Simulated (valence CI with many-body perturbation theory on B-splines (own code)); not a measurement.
Results of a calculation; reference values are marked as such.
# Basis-set convergence for Fl I

Method: configuration interaction combined with many-body perturbation theory (CI+MBPT): four valence electrons over a frozen Dirac-Fock core [Rn] 5f14 6d10, a basis of 9 s, 9 p, 8 d, 6 f, 3 g, 1 h functions for each j, with the one-electron correlation potential Σ1 (screened to all orders), the two-electron term Σ2, the three-electron term Σ3, Breit, model QED; selected single and double excitations, second order for the rest, scaled by the run's own slope (own B-spline code, finite nucleus).

Mean errors against measured p-block spectra of neutral and singly charged atoms are about 60 cm⁻¹ for light ones, 150 cm⁻¹ for heavy ones and 200 to 350 for 6p and 7p shells, the worst levels three or four times that. The list stops below the first excitations out of the core.

The reference run has the lowest level (7s^2 7p1/2^2) J=0 and an ionisation energy of 8.47018 eV. Its largest variational space holds 20000 state functions.

Levels are named by their leading jj configuration (3d3/2^4 stands for four electrons in 3d with j = 3/2), which in mixed levels can hold well under half, so a name can repeat and another be missing.

Changed runs:
A. basis 6 s, 6 p, 5 d, 3 f, 1 g
B. basis 5 s, 5 p, 4 d, 2 f

Excitation energies of the reference run in cm⁻¹, and shifts in cm⁻¹:

| Level | Reference | A | B |
| --- | --- | --- | --- |
| (7s^2 7p1/2 7p3/2) J=1 | 28149 | -172 | -453 |
| (7s^2 7p1/2 7p3/2) J=2 | 30355 | -160 | -381 |
| (7s^2 7p1/2 8s) J=0 | 43298 | -299 | -745 |
| (7s^2 7p1/2 8s) J=1 | 43640 | -286 | -738 |
| (7s^2 7p1/2 8p1/2) J=1 | 51107 | -339 | -742 |
| (7s^2 7p1/2 8p1/2) J=0 | 52457 | -276 | -714 |
| (7s^2 7p1/2 8p3/2) J=1 | 54580 | -316 | -765 |
| (7s^2 7p1/2 8p3/2) J=2 | 54751 | -305 | -748 |
| (7s^2 7p1/2 7d3/2) J=2 | 55281 | -300 | -667 |
| (7s^2 7p1/2 7d3/2) J=1 | 55698 | -323 | -697 |
| (7s^2 7p1/2 7d5/2) J=2 | 55703 | -314 | -729 |
| (7s^2 7p1/2 7d5/2) J=3 | 55782 | -308 | -711 |
| Ionisation energy (eV) | 8.47018 | -0.04153 | -0.10172 |

Time and hardware: 3 timed runs behind this needed 73 s to 2.1 min of wall time each, on one thread of Intel Xeon 6975P-C (Granite Rapids). The hosts were shared with other jobs, which can slow a run.
